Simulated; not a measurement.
Fractional charge and spin in the 7s shell of hassium: the spin-up occupation runs from 0 to 1 and the spin-down occupation from 0 to 1; the fullest corner is Hs, [Rn] 5f14 6d(up 3, down 3) 7s(up 1, down 1). All-electron calculation, scalar-relativistic Kohn-Sham, PBE, spin-polarised, spherical densities, point nucleus. Program: a radial shooting solver on a logarithmic mesh with Libxc functionals. Energy (eV) minus the two flat planes that join the four corners (they meet along the diagonal where the two added fractions sum to one electron); zero is where a piecewise linear energy would lie.

down \ up,0,0.25,0.5,0.75,1
0,0.000,-0.720,-0.956,-0.714,0.000
0.25,-0.720,-0.907,-0.620,0.136,-0.656
0.5,-0.956,-0.620,0.181,-0.569,-0.869
0.75,-0.714,0.136,-0.569,-0.827,-0.647
1,0.000,-0.656,-0.869,-0.647,0.000

Corners above the fullest one (they belong to Hs+ and the next ion): (up 1, down 0) 11.197 eV, (up 0, down 1) 11.197 eV, (up 0, down 0) 30.434 eV. With half an added electron in each spin the energy lies 0.181 eV from the planes, and with half an added electron in spin up alone -0.956 eV. The planes are only a guide here: the flat-plane condition holds for ground states with one frontier orbital, while this shell lies below other occupied shells, so the corners above the fullest one are inner-hole states and not the ground states of those ions.

Run times: 15 timed runs behind this needed 0.53 to 0.57 s of wall time each (median 0.55 s), on one thread (processor not recorded).
